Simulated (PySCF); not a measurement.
An unknown gives this computed stick spectrum. Level of theory: TDDFT PBE0/def2-SVPD, vertical, gas phase, core orbitals frozen in the response (PySCF 2.14.0, density-fitted response routines). Geometries: GFN2-xTB, one conformer each.

| state | E (eV) | λ (nm) | f |
| --- | --- | --- | --- |
| S1 | 2.15 | 575.4 | 0.0004 |
| S2 | 3.68 | 337.3 | 0.0019 |
| S3 | 4.25 | 291.5 | 0.290 |
| S4 | 4.49 | 275.9 | 0.067 |
| S5 | 4.72 | 262.6 | 0.0055 |
| S6 | 4.94 | 250.8 | 0.0068 |
| S7 | 5.31 | 233.7 | 0.0051 |
| S8 | 5.56 | 222.9 | 0.0080 |

Triplets computed (Tamm–Dancoff): 1.72, 2.57, 3.55 eV.

Question: Which structure fits? All have the formula C7H7NS.
A. `CC(=S)c1cccnc1`
B. `C=Nc1cccc(S)c1`
C. `N#CCCC#CCC=S`

Answer: A. Its S1, at 2.15 eV, is the lowest among the candidates; the nearest of the others has S1 at 2.44 eV. S1 is HOMO→LUMO (98%). Löwdin shares by element: HOMO sulfur 74%, carbon 15% or more; LUMO carbon 42% or more, sulfur 31% (atoms not listed hold the other 27%). At the same level the other candidates give, for their lowest levels:
- `C=Nc1cccc(S)c1`: 4.12 eV (f 0.066); 4.30 eV (f 0.011); 5.11 eV (f 0.085); 5.17 eV (f 0.036); 5.48 eV (f 0.070); T1 3.24 eV; HOMO -6.41, LUMO -1.33 eV
- `N#CCCC#CCC=S`: 2.44 eV (f 0.000); 4.54 eV (f 0.006); 4.61 eV (f 0.047); 6.02 eV (f 0.034); 6.19 eV (f 0.199); T1 1.91 eV; HOMO -6.87, LUMO -2.61 eV

Conformer computed: `[CH3:1][C:2](=[S:3])[c:4]1[cH:5][cH:6][cH:7][n:8][cH:9]1`: C1–C2–C4–C5 -164°.

Cost: 3 timed runs behind this (TDDFT PBE0/def2-SVPD; inputs of 16 atoms) needed 41 s to 1.9 min of wall time each, on one thread of Arm Neoverse N1 (where recorded). Some hosts were shared, so the times are rough.
